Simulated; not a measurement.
Consider the formal exchange of groups at a C–Si bond: `C[SiH2]C[AsH2]` + `F[SiH]1CO1` → `C[C@H]1O[Si@H]1F` + `[SiH3]C[AsH2]`.

Isolated molecules relaxed with PBE0-D4/def2-TZVP; ΔE leaves out vibrations. CCSD(T)/CBS adds triple-zeta CCSD(T) − MP2 to the extrapolated MP2 energy (def2 sets, frozen cores). DFT in def2-TZVPP. For As outer-core shells are correlated without core-valence functions, which leaves a few kJ/mol of doubt a bond. Scalar relativity is left out up to krypton. Each species was taken in one conformer, which may not be the lowest.

```
         level  ΔE (eV)
     r2SCAN-D4     0.27
           PBE     0.24
        r2SCAN     0.27
CCSD/CBS(def2)     0.27
```

(1) What does CCSD(T)/CBS give? (An estimate is asked.)

Largest T1 diagnostic among the species: 0.013.

Results:

(1) The calculation gave: +0.27 eV. The listed levels differ from it by 0.00, -0.03, 0.00, 0.00 eV.

CCSD(T)/CBS has its own doubt, a few kJ/mol and more with outer-core shells, so smaller differences from it don't rank the levels.

Wall times of runs on species here (7 to 13 atoms): PBE0-D4/def2-TZVPP single point (4 runs), 1.9 to 5.5 s each; CCSD(T)/def2-TZVPP single point (4 runs), 33 s to 4 min each. They ran on 2 to 4 threads of Arm Neoverse V1 or Arm Neoverse V2. The hosts were shared, so the times are rough. The program was a development build.
